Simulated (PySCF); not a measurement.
The dipole of `c1ncn([SiH2]OCC)c1` from its density and from atomic charges.

Coordinates (PBE0-D3(BJ)/def2-SVP, Å) and charges (e) from the PBE0/pcSseg-1 density (PySCF):

```json
{"atom": "C1", "x": "3.068", "y": "0.601", "z": "-0.450", "Mulliken": "-0.2832", "IAO": "-0.4130", "Hirshfeld": "-0.1178", "ESP-fitted": "-0.4450"}
{"atom": "C2", "x": "1.724", "y": "0.026", "z": "-0.824", "Mulliken": "+0.0031", "IAO": "-0.0382", "Hirshfeld": "+0.0120", "ESP-fitted": "+0.3326"}
{"atom": "O3", "x": "1.307", "y": "-0.880", "z": "0.180", "Mulliken": "-0.6358", "IAO": "-0.6378", "Hirshfeld": "-0.2253", "ESP-fitted": "-0.4107"}
{"atom": "Si4", "x": "-0.167", "y": "-1.616", "z": "0.232", "Mulliken": "+0.9632", "IAO": "+1.0832", "Hirshfeld": "+0.4508", "ESP-fitted": "+0.4694"}
{"atom": "N5", "x": "-1.463", "y": "-0.405", "z": "0.199", "Mulliken": "-0.7102", "IAO": "-0.3753", "Hirshfeld": "-0.1129", "ESP-fitted": "+0.0236"}
{"atom": "C6", "x": "-1.762", "y": "0.533", "z": "1.172", "Mulliken": "+0.0723", "IAO": "-0.1409", "Hirshfeld": "-0.0399", "ESP-fitted": "-0.4624"}
{"atom": "C7", "x": "-2.784", "y": "1.294", "z": "0.667", "Mulliken": "-0.0053", "IAO": "-0.0926", "Hirshfeld": "-0.0408", "ESP-fitted": "+0.2107"}
{"atom": "N8", "x": "-3.128", "y": "0.861", "z": "-0.586", "Mulliken": "-0.3990", "IAO": "-0.3216", "Hirshfeld": "-0.2098", "ESP-fitted": "-0.5372"}
{"atom": "C9", "x": "-2.332", "y": "-0.142", "z": "-0.835", "Mulliken": "+0.2831", "IAO": "+0.0351", "Hirshfeld": "+0.0361", "ESP-fitted": "+0.1587"}
{"atom": "H10", "x": "3.412", "y": "1.310", "z": "-1.217", "Mulliken": "+0.1156", "IAO": "+0.1440", "Hirshfeld": "+0.0485", "ESP-fitted": "+0.1137"}
{"atom": "H11", "x": "3.817", "y": "-0.199", "z": "-0.350", "Mulliken": "+0.1235", "IAO": "+0.1459", "Hirshfeld": "+0.0432", "ESP-fitted": "+0.1243"}
{"atom": "H12", "x": "3.003", "y": "1.131", "z": "0.512", "Mulliken": "+0.1237", "IAO": "+0.1466", "Hirshfeld": "+0.0436", "ESP-fitted": "+0.1218"}
{"atom": "H13", "x": "1.787", "y": "-0.496", "z": "-1.798", "Mulliken": "+0.1118", "IAO": "+0.1229", "Hirshfeld": "+0.0376", "ESP-fitted": "-0.0034"}
{"atom": "H14", "x": "0.978", "y": "0.834", "z": "-0.938", "Mulliken": "+0.1258", "IAO": "+0.1282", "Hirshfeld": "+0.0357", "ESP-fitted": "+0.0210"}
{"atom": "H15", "x": "-0.436", "y": "-2.465", "z": "-0.962", "Mulliken": "-0.1223", "IAO": "-0.1470", "Hirshfeld": "-0.0719", "ESP-fitted": "-0.0875"}
{"atom": "H16", "x": "-0.216", "y": "-2.354", "z": "1.514", "Mulliken": "-0.0995", "IAO": "-0.1210", "Hirshfeld": "-0.0635", "ESP-fitted": "-0.0557"}
{"atom": "H17", "x": "-1.226", "y": "0.573", "z": "2.118", "Mulliken": "+0.1114", "IAO": "+0.1626", "Hirshfeld": "+0.0599", "ESP-fitted": "+0.2334"}
{"atom": "H18", "x": "-3.293", "y": "2.132", "z": "1.143", "Mulliken": "+0.1025", "IAO": "+0.1594", "Hirshfeld": "+0.0545", "ESP-fitted": "+0.0958"}
{"atom": "H19", "x": "-2.327", "y": "-0.737", "z": "-1.750", "Mulliken": "+0.1194", "IAO": "+0.1593", "Hirshfeld": "+0.0595", "ESP-fitted": "+0.0971"}
```

Question: Form Σ q r in debye for every column and set it beside the full dipole.

Answer: The full density gives (2.73, -1.15, 0.20) D, 2.97 D in size; dipole vectors point from the negative to the positive end.

```csv
scheme,μx,μy,μz,size (D),share of the full size (%),angle to the full dipole (°)
Mulliken,2.60,-0.89,-0.76,2.85,96,20
IAO,2.21,-2.06,-0.36,3.04,103,23
Hirshfeld,2.05,-1.28,0.04,2.42,82,9
ESP-fitted,2.70,-1.10,0.23,2.93,99,1
```

Question: Which set comes closest?

Answer: Length of the difference vector: ESP-fitted 0.06 D, Hirshfeld 0.70 D, Mulliken 1.00 D, IAO 1.18 D. Closest: ESP-fitted. 

Question: What is left for the Hirshfeld atoms' own dipoles?

Answer: The shares of the density sum to the whole, so what Σ q r misses lies in dipoles about the nuclei. The atomic dipoles sum to (2.73, -1.15, 0.20) − (2.05, -1.28, 0.04) = (0.68, 0.13, 0.16) D, 0.70 D in size.

Question: With the origin at the mean of the coordinates, (-0.002, 0.000, -0.104) Å, which are the largest single terms, by size, of the IAO dipole along the direction of the full one?

Answer: C1 -5.09, N8 +5.00, O3 -4.79, H18 -2.89, Si4 +2.59 D; all 19 atoms together +2.81 D. The single terms depend on the origin, their sum doesn't.

Question: Give the size of the full dipole in other units.

Answer: 2.97 D = 1.167 au = 0.618 e·Å = 9.89 × 10⁻³⁰ C·m.

Isolated species at its PBE0-D3(BJ)/def2-SVP geometry (one conformer only).

Shape of the structure used: `[CH3:1][CH2:2][O:3][SiH2:4][n:5]1[cH:6][cH:7][n:8][cH:9]1`: C1–C2–O3–Si4 174°, C2–O3–Si4–N5 -56°, O3–Si4–N5–C6 -66°.

Run time: the PBE0/pcSseg-1 NMR shielding run behind this (19 atoms in its input) took 75 s of wall time on one thread of AMD EPYC, with a peak memory of 0.92 GiB. The host was shared, so the time is rough.
